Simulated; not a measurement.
All-electron atom: the neptunium ion Np45+ in [Kr] 4d10 4f2.

Calculated with a radial shooting solver on a logarithmic mesh with Libxc functionals: scalar-relativistic Kohn-Sham, PBE, spin-unpolarised, spherical densities, point nucleus.

Energy parts (hartree):
part                       energy
total                 -27481.8533
kinetic                32745.8728
electron-nucleus      -66151.5572
Hartree                 6322.2087
exchange-correlation    -398.3776

Orbitals (lengths in bohr, moments of r in powers of bohr; r(90%) holds 90 % of the orbital's charge):
| orbital | occ. | eigenvalue (hartree) | <r^4> | r(90%) |
|---|---|---|---|---|
| 1s | 2 | -4455.260 | 1.840e-07 | 0.0249 |
| 2s | 2 | -896.2583 | 0.00002509 | 0.0881 |
| 2p | 6 | -753.8739 | 0.00002316 | 0.0862 |
| 3s | 2 | -281.1560 | 0.0008614 | 0.212 |
| 3p | 6 | -241.6004 | 0.001026 | 0.222 |
| 3d | 10 | -208.4416 | 0.0007821 | 0.209 |
| 4s | 2 | -119.5138 | 0.01409 | 0.424 |
| 4p | 6 | -105.6008 | 0.01811 | 0.452 |
| 4d | 10 | -92.58372 | 0.01954 | 0.463 |
| 4f | 2 | -80.27287 | 0.01531 | 0.439 |
| 5s | 0 | -65.09004 | 0.1318 | 0.736 |
| 5p | 0 | -59.16165 | 0.1685 | 0.783 |

The highest occupied level is 4f at -2184.3 eV. The density falls to 0.001 e/bohr^3 at r = 0.92 bohr. Summed over all electrons, <r^2> = 2.673 bohr^2, which gives a Langevin (diamagnetic) susceptibility term of -2.12 x 10^-6 cm^3/mol.

Run time: the calculation behind this took 0.12 s (wall time) on one thread (processor not recorded).
